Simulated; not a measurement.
Reactions of `C[CH]([AlH2])BF`.

Program: an electronic-structure code. Geometries: PBE0-D4/def2-TZVP. ΔE: electronic, gas phase. CBS: MP2 limit from def2 TZ/QZ plus the TZ coupled-cluster correction, frozen cores. This one scheme is used for every species, atoms too. DFT in def2-TZVPP. Open shells (•) are unrestricted, without spin–orbit coupling. Spin–orbit coupling would lower the free atoms: a little for Al, B, C, F. For Ge outer-core shells are correlated without core-valence functions, so the limit isn't a true one: a few kJ/mol of doubt a bond, and 10 to 20 or more in all where bonds break to atoms. Scalar relativity is left out up to krypton. Each species was taken in one conformer, which may not be the lowest. Close contacts that the SMILES don't draw, and that count in the energies: O···Al 2.06 Å in `C[CH]([AlH2])OC=O`.

| reaction | CCSD(T)/CBS(def2) (kJ/mol) |
| --- | --- |
| `C[CH]([AlH2])BF` + H–F → `CC(F)BF` + `[AlH3]` | ? |
| `C[CH]([AlH2])BF` + `O=CO` → `C[CH]([AlH2])OC=O` + `BF` | 114 |
| `C[CH]([AlH2])BF` + `[OH][GeH3]` → `FB[O][GeH3]` + `C[CH2][AlH2]` | -119 |
| `C[CH]([AlH2])BF` → Al• + B• + 2 C• + F• + 7 H• | 4384 |
| `C[CH]([AlH2])BF` → `FBC[CH2][AlH2]` | 32 |

Task: Fill in the missing values. (An estimate is asked.)

Result: Computed: `C[CH]([AlH2])BF` + H–F → `CC(F)BF` + `[AlH3]`: +112.8 kJ/mol.

Largest T1 diagnostic: 0.018, for Al•.

Wall times of runs on species here (2 to 13 atoms): PBE0-D4/def2-TZVPP single point (11 runs), 0.15 to 3.3 s each; PBE0-D4/def2-TZVP relaxation (11 runs), 0.76 to 57 s each. They ran on 2 to 4 threads of various AMD EPYC, Arm Neoverse and Intel Xeon processors (where recorded). Some hosts were shared, so the times are rough. The program was a development build.
